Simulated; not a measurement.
Task: These are the eigenvalues of the occupied orbitals of an atom or ion with whole-number occupations (hartree). All-electron calculation, Dirac Kohn-Sham, XLYP, spin-unpolarised, spherical densities, finite nucleus; Fermi nuclear charge, rms radius of each element as measured or else 0.836 A^(1/3) + 0.57 fm. Program: a radial shooting solver on a logarithmic mesh with Libxc functionals.

orbital  eigenvalue
1s1/2     -3421.530
2s1/2     -618.6449
2p1/2     -595.0742
2p3/2     -504.7751
3s1/2     -151.6168
3p1/2     -140.8766
3p3/2     -120.5897
3d3/2     -102.9237
3d5/2     -98.63893
4s1/2     -36.75703
4p1/2     -32.05148
4p3/2     -27.01582
4d3/2     -19.34445
4d5/2     -18.40433
4f5/2      -8.42508
4f7/2      -8.20475
5s1/2      -8.19028
5p1/2      -6.51806
5p3/2      -5.49521
5d3/2      -3.09738
5d5/2      -2.95952
6s1/2      -2.15988
6d3/2      -0.99046
6d5/2      -0.97087

Which element is it, and in what charge state? The configuration may be excited. Open shells, if any, are shared by 2j + 1.

Result: Z = 84, polonium, charge +4: Po4+ in [Kr] 4d10 4f14 5s2 5p5 5d10 6s2 6d1. The list shows which subshells hold electrons but not how many an open one holds; the 1s level, -3421.5 hartree, gives Z - s = 82.7 by -(Z - s)^2/2, which with screening and relativity narrows Z to a few neighbours, and the depths of the outer levels then fix element, charge and occupations together.

Timing: the run behind this took 0.2 s of wall time on one thread (processor not recorded).
